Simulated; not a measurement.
Lu LXIV, configuration [He] 2s2 2p2 3d2 (not the ground configuration).

All-electron calculation, Dirac Kohn-Sham, PBE, spin-unpolarised, spherical densities, finite nucleus; open shells fill j = l - 1/2 first; Fermi nuclear charge, rms radius 5.37 fm. Program: a radial shooting solver on a logarithmic mesh with Libxc functionals.

Energy parts (eV):
| part | energy |
|---|---|
| total | -229030.09 |
| kinetic | 268071.99 |
| electron-nucleus | -506585.67 |
| Hartree | 12069.68 |
| exchange-correlation | -2586.09 |

Orbitals (lengths in bohr, moments of r in powers of bohr; r(90%) holds 90 % of the orbital's charge):
1s1/2: occ. 2; eigenvalue (eV) -69757.63; <r^4> 6.973e-07; r(90%) 0.0350
2s1/2: occ. 2; eigenvalue (eV) -16509.19; <r^4> 0.00009209; r(90%) 0.122
2p1/2: occ. 2; eigenvalue (eV) -16219.40; <r^4> 0.00005388; r(90%) 0.107
2p3/2: occ. 0; eigenvalue (eV) -15000.16; <r^4> 0.00007445; r(90%) 0.116
3d3/2: occ. 2; eigenvalue (eV) -6357.762; <r^4> 0.001271; r(90%) 0.236
3d5/2: occ. 0; eigenvalue (eV) -6268.299; <r^4> 0.001362; r(90%) 0.240

The highest occupied level is 3d3/2 at -6357.8 eV. The configuration is held as typed, so some empty levels lie below it. The density falls to 0.001 e/bohr^3 at r = 0.51 bohr. Summed over all electrons, <r^2> = 0.08168 bohr^2, which gives a Langevin (diamagnetic) susceptibility term of -0.0647 x 10^-6 cm^3/mol.

Run time: the calculation behind this took 0.05 s of wall time on one thread (processor not recorded).
